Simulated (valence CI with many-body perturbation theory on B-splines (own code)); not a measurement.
# Which ion has this spectrum?

A relativistic CI+MBPT calculation for an atom or ion with 39 electrons gives these levels (cm⁻¹):

| J | Parity | E | g |
| --- | --- | --- | --- |
| 3/2 | even | 0 | 0.74 |
| 5/2 | even | 341396 | 1.06 |
| 3/2 | even | 363866 | 1.16 |
| 9/2 | even | 384140 | 1.03 |
| 7/2 | even | 384424 | 1.04 |
| 1/2 | even | 386195 | 1.80 |
| 5/2 | even | 479728 | 1.22 |
| 7/2 | even | 718445 | 1.13 |
| 9/2 | even | 739568 | 1.13 |
| 3/2 | even | 756182 | 1.11 |
| 1/2 | even | 768532 | 1.53 |
| 5/2 | even | 770948 | 1.32 |
| 11/2 | even | 777937 | 1.08 |
| 5/2 | even | 810143 | 1.08 |

The energies are calculated, and their last digits are not significant.

(1) Which is it?
A. Pa52+
B. Th51+
C. Ra49+
D. At46+

Results:

(1) C. Ra49+, ground level (4d3/2^3) J=3/2.

Run time: the run behind this took 48 s of wall time on one thread of Arm Neoverse V2. The host was shared with other jobs.
